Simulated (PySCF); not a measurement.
These are calculated values, M06-2X/def2-TZVP in PySCF (grid level 3) at geometries from PBE0-D3(BJ)/def2-SVP. Enthalpies at 298.15 K use unscaled GFN2-xTB harmonic frequencies. These were taken at the GFN2-xTB minima.

Q: Rank by Si–H bond dissociation enthalpy (kJ/mol), weakest such bond computed, lowest first.
A. tetrasilane, `[SiH3][SiH2][SiH2][SiH3]` (H10Si4)
B. `CO[SiH2]OC` (C2H8O2Si)
C. `CC(C)[SiH3]` (C3H10Si)
D. `C[SiH2][SiH2]C` (C2H10Si2)

A: A (350), D (364), C (376), B (387).

Sites or products: `CO[SiH2]OC` (C2H8O2Si): `CO[SiH]OC` + H•; `CC(C)[SiH3]` (C3H10Si): `CC(C)[SiH2]` + H•; 870-26-8: `C[SiH][SiH2]C` + H•; tetrasilane: `[SiH3][SiH][SiH2][SiH3]` + H•.

Others at the same level:
| molecule | Si–H bond dissociation enthalpy (kJ/mol), weakest such bond computed |
| --- | --- |
| `C#CCN[SiH3]` (C3H7NSi) | 371 |
| `CN([SiH3])[SiH3]` (CH9NSi2) | 373 |
| diethylsilane, `CC[SiH2]CC` (C4H12Si) | 379 |
| dimethylsilanol, `C[SiH](C)O` (C2H8OSi) | 383 |
| `C[SiH2]O[SiH2]C` (C2H10OSi2) | 384 |

Time and hardware: 9 timed runs behind this (inputs of 12 to 17 atoms) took 3.4 to 15 min of wall time each (median 6.7 min), on one thread of various AMD EPYC and Arm Neoverse processors. The hosts were shared, so the times are rough.
